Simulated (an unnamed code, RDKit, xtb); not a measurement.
System: C4H5FO, charge 0, multiplicity 1. SMILES: [C@H]1(C[C@H]1C=O)F

Atoms: O1, C2, C3, C4, C5, F6, H7, H8, H9, H10, H11. Bonds: O1-C2, C2-C3, C2-H7, C3-C4, C3-C5, C3-H8, C4-C5, C4-H9, C4-H10, C5-F6, C5-H11.

Optimised bond lengths (Å) and angles (degrees) at several levels: GFN-FF with xtb; MMFF94 with RDKit; UFF with RDKit; GFN1-xTB with xtb; GFN2-xTB with xtb; B3LYP-D3(BJ)/def2-TZVP with the unnamed code. The levels do not all end in the same rotamer about C2-C3. GFN1-xTB, GFN2-xTB and B3LYP-D3(BJ) have the aldehyde s-trans (C=O pointing away from the ring, eclipsing C3-H8). Started from the B3LYP-D3(BJ) geometry, GFN-FF turned it to s-cis (C=O over the ring), and MMFF94 and UFF twisted it to a gauche form, so these three columns include a change of conformation as well as of method.

| coordinate | GFN-FF | MMFF94 | UFF | GFN1-xTB | GFN2-xTB | B3LYP-D3(BJ)/def2-TZVP |
|---|---|---|---|---|---|---|
| O1-C2 | 1.192 | 1.223 | 1.220 | 1.200 | 1.199 | 1.204 |
| C2-C3 | 1.491 | 1.475 | 1.497 | 1.479 | 1.472 | 1.474 |
| C2-H7 | 1.082 | 1.103 | 1.085 | 1.112 | 1.110 | 1.113 |
| C3-C4 | 1.523 | 1.511 | 1.523 | 1.519 | 1.518 | 1.533 |
| C3-C5 | 1.524 | 1.498 | 1.519 | 1.506 | 1.512 | 1.508 |
| C3-H8 | 1.095 | 1.085 | 1.111 | 1.086 | 1.083 | 1.082 |
| C4-C5 | 1.505 | 1.494 | 1.519 | 1.476 | 1.480 | 1.471 |
| C4-H9 | 1.091 | 1.083 | 1.111 | 1.082 | 1.079 | 1.080 |
| O1-C2-C3 | 122.9 | 120.9 | 120.1 | 123.6 | 125.1 | 124.7 |
| O1-C2-H7 | 116.9 | 122.2 | 119.7 | 122.4 | 121.4 | 120.6 |
